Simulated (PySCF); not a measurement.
**Pa⁵⁰⁺ (protactinium, charge +50) across methods**

[Kr] 4d5, high-spin 6S determinant. All numbers are calculated (PySCF 2.14, scalar relativity by spin-free X2C-1e, in an even-tempered Gaussian basis (18 s from 6.4 bohr⁻², ratio 2.5; 14 p from 8.3 bohr⁻², ratio 2.5; 8 d from 8.3 bohr⁻², ratio 2.5; 4 f from 37 bohr⁻², ratio 2.7; 3 g from 56 bohr⁻², ratio 2.7)).

```
method   E (hartree)  mean ε 4p α (eV)  mean ε 4p β (eV)  mean ε 4d α (eV)  Σ⟨r²⟩ (bohr²)   ⟨S²⟩
   PBE     -25431.76           -3174.6           -3156.9           -2835.2          1.924  8.750
   UHF  -25426.93879           -3237.5           -3191.7           -2873.6          1.925  8.750
  PBE0     -25431.16           -3190.8           -3166.3           -2845.3          1.924  8.750
r2SCAN     -25431.30           -3183.5           -3159.7           -2838.4          1.925  8.750
```

Problem. Estimate the same row for LDA.

Solution. E (hartree) = -25415.30; mean ε 4p α (eV) = -3172.9; mean ε 4p β (eV) = -3156.8; mean ε 4d α (eV) = -2834.5; Σ⟨r²⟩ (bohr²) = 1.925; ⟨S²⟩ = 8.750.

Spin-orbit coupling, which splits the p, d and f shells strongly at this Z, is absent. Spin-orbit coupling is strong in this species (close to jj coupling), so the high-spin LS determinant is a model state, not a physical level.
